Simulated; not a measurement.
H, 1 electrons, occupied as 1s1. Calculated with a radial shooting solver on a logarithmic mesh with Libxc functionals: scalar-relativistic Kohn-Sham, PW91, spin-polarised, spherical densities, point nucleus; open shells are filled with parallel spins first.

Normalised radial functions P(r) = r R(r), r in bohr:

r	1s up
0.1166	0.2109
0.1459	0.2559
0.184	0.3103
0.2302	0.3700
0.2903	0.4384
0.3661	0.5110
0.458	0.5812
0.5775	0.6476
0.7225	0.6977
0.9112	0.7252
1.14	0.7191
1.438	0.6722
1.813	0.5838
2.268	0.4678
2.861	0.3347
3.579	0.2156
4.513	0.1192
5.646	0.0552

1s up: eigenvalue -7.653 eV, 0 radial nodes, <r> = 1.54 bohr, 90 % of the charge inside 2.77 bohr.

The run behind this took 0.04 s of wall time on one thread (processor not recorded).
